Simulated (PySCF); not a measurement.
A series of derivatives of C1=C[O][GaH2-][O+]=C1

Parent skeleton `[CH:1]1=[CH:2][O:3][GaH2-:4][O+:5]=[CH:6]1`; one hydrogen on atom 4 is replaced by X. Hydrogens on one atom are averaged.

Computational details: PBE0-D3(BJ)/def2-SVP structure, shieldings: GIAO PBE0/pcSseg-1, in PySCF (one conformer, no relativistic terms, isolated molecule).

δ = σ(ref) − σ, references computed at the same level: ¹³C, ¹H against TMS; H2O for ¹⁷O; ⁷¹Ga against GaH4-.

Parent (X = H): C1 106.2, C2 189.5, O3 320.0, Ga4 191.0, O5 320.0, C6 189.5, H(C1) 5.28, H(C2) 8.09, H(Ga4) 4.81 ppm. Effects are Δδ = δ(X) − δ(H), positive for deshielding.

Problem. Give Δδ (ppm) for X = cPr, CH2F, CH2Cl, CH2OCH3, NMe2, OiPr, CH=NH, N(SiH3)2.

Solution. 
```csv
X,SMILES,C1,C2,O3,Ga4,O5,C6,H(C1),H(C2),H(Ga4)
cPr,C1=C[O][Ga@@H-]([CH]2CC2)[O+]=C1,+0.1,+0.3,+15.1,+24.3,-4.7,+0.0,-0.12,+0.07,+0.03
CH2F,F[CH2][Ga@@H-]1[O]C=CC=[O+]1,+0.4,+0.6,-3.9,+17.1,-4.9,+0.5,-0.01,+0.03,+0.00
CH2Cl,Cl[CH2][Ga@@H-]1[O]C=CC=[O+]1,+0.4,+0.4,+2.0,-10.2,+3.0,-0.2,+0.06,+0.05,-0.14
CH2OCH3,CO[CH2][Ga@@H-]1[O]C=CC=[O+]1,+0.5,+0.3,-4.7,+17.8,-3.8,+0.3,-0.09,-0.02,-0.04
NMe2,C[N](C)[Ga@H-]1[O]C=CC=[O+]1,+0.5,+0.3,+13.2,-37.7,+13.2,+0.3,+0.07,+0.15,-0.35
OiPr,CC(C)[O][Ga@H-]1[O]C=CC=[O+]1,+0.9,+0.2,+11.2,-66.5,+4.8,+0.3,+0.13,+0.10,+0.12
CH=NH,[H]/N=[CH]/[Ga@@H-]1[O]C=CC=[O+]1,+0.6,+0.4,-3.4,-63.4,-3.4,+0.4,-0.01,-0.01,-0.07
N(SiH3)2,[SiH3][N]([SiH3])[Ga@@H-]1[O]C=CC=[O+]1,+1.7,+1.3,+7.0,-33.7,+7.0,+1.3,+0.20,+0.12,-0.13
```

Problem. Which position responds most, and to which substituents?

Solution. Ga4: from -66.5 ppm with OiPr to +24.3 ppm with cPr.

Unscaled 17O shifts of doubly bonded oxygen tend to come out too high, by tens of ppm or more. Experimental scales use liquid or dissolved standards, which lie at an offset from isolated H2O (liquid H2O: subtract about 36 ppm).

Cost: 9 timed runs behind this (PBE0/pcSseg-1 NMR shielding; inputs of 11 to 21 atoms) needed 22 s to 2.7 min of wall time each (median 88 s), on one thread of various Arm Neoverse and Intel Xeon processors (where recorded). Some hosts were shared with other jobs.
